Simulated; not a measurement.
`N[SiH2]C[SiH2]N` + `N[SiH](N)Cl` → `N[SiH2]N[SiH](N)Cl` + `C[SiH2]N`  (ligand exchange at the Si–C bond)

Program: an electronic-structure code. Geometries: PBE0-D4/def2-TZVP. ΔE: electronic, gas phase. CBS: MP2 limit from def2 TZ/QZ plus the TZ coupled-cluster correction, frozen cores. Functionals use def2-TZVPP. B3LYP here is the variant with VWN-RPA as its local correlation; programs differ in this. One conformer a species, not always the lowest.

Question: Is it downhill or uphill in electronic energy at CCSD(T)/CBS, and by how much? (Estimate.)

Answer: Computed: Downhill: ΔE = -0.64 eV.

Question: What do these levels give: ωB97X-V, ωB97M-V, B3LYP, CCSD/def2-TZVPP, CCSD(T)/def2-TZVPP, HF/def2-QZVPP? (Estimate.)

Answer: The calculation gave: ωB97X-V -0.63, ωB97M-V -0.63, B3LYP -0.68, CCSD/def2-TZVPP -0.65, CCSD(T)/def2-TZVPP -0.64, HF/def2-QZVPP -0.75 eV.

Largest T1 diagnostic among the species: 0.010.

In def2-TZVPP, CCSD(T) changes the Hartree–Fock value by +0.10 eV (the triples alone add +0.01 eV) and MP2 changes it by +0.09 eV.

Wall times of runs on species here: PBE0-D4/def2-TZVP vibrational analysis (2 runs), 96 s to 2.4 min each. They ran on 2 threads (processor not recorded). Development build of the program.
